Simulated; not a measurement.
**Relative stability**

Two relaxed structures of CH3F2Si (charge +1), closed shell (PBE0-D4/def2-TZVP; forces vanish, vibrations not checked).

A:

| atom | x (Å) | y (Å) | z (Å) |
| --- | --- | --- | --- |
| C1 | 0.3793 | -0.8599 | 0.2444 |
| Si2 | -0.3772 | 0.9034 | -0.2356 |
| F3 | 1.3343 | -1.0327 | 1.0308 |
| F4 | -0.0612 | -1.9322 | -0.2235 |
| H5 | -0.1369 | 0.8670 | -1.6928 |
| H6 | 0.4328 | 1.8336 | 0.5649 |
| H7 | -1.7772 | 0.6804 | 0.1783 |

B:

| atom | x (Å) | y (Å) | z (Å) |
| --- | --- | --- | --- |
| C1 | -0.3222 | 0.7673 | -0.2029 |
| Si2 | 0.3687 | -0.8339 | 0.2376 |
| F3 | 1.5359 | -1.0165 | 1.2166 |
| F4 | -0.1648 | -2.1511 | -0.3416 |
| H5 | -0.2284 | 0.9018 | -1.2875 |
| H6 | 0.2009 | 1.5633 | 0.3311 |
| H7 | -1.3901 | 0.7690 | 0.0466 |

Computed with an electronic-structure code (basis: def2-TZVPP); correlated methods freeze the cores. B3LYP uses VWN-RPA correlation.

Question: Which structure is lower at CCSD(T), and by how much? (To be estimated.)

Answer: The calculation gives: B, by 114.12 kcal/mol (electronic energy, against the other). By their contacts, A is CH₃F₂Si ([F][C]([F])[SiH3]), total charge +1 and B is CH₃F₂Si ([CH3][Si]([F])[F]), total charge +1.

All methods give the same order:

```tsv
method	E(B) − E(A) (kcal/mol)
PBE-D4	-107.68
r2SCAN-D4	-113.20
PBE0-D4	-111.52
B3LYP-D4	-112.33
wB97M-V	-113.32
HF	-109.90
MP2	-121.74
CCSD	-115.04
CCSD(T)	-114.12
```

The T1 diagnostic stays at or below 0.018.

Labels in which every atom is bracketed show which atoms are joined, not bond orders.

For scale, one of the runs: CCSD(T)/def2-TZVPP, 177 basis functions, launched by `dft run in.yaml --threads 2 --pin off --events-out ev --progress --plain --max-ram 4352MiB`. The run took 42 s on 2 CPU threads of an Intel Xeon Platinum 8259CL (shared host), with 1.7 GiB of host memory at its peak.
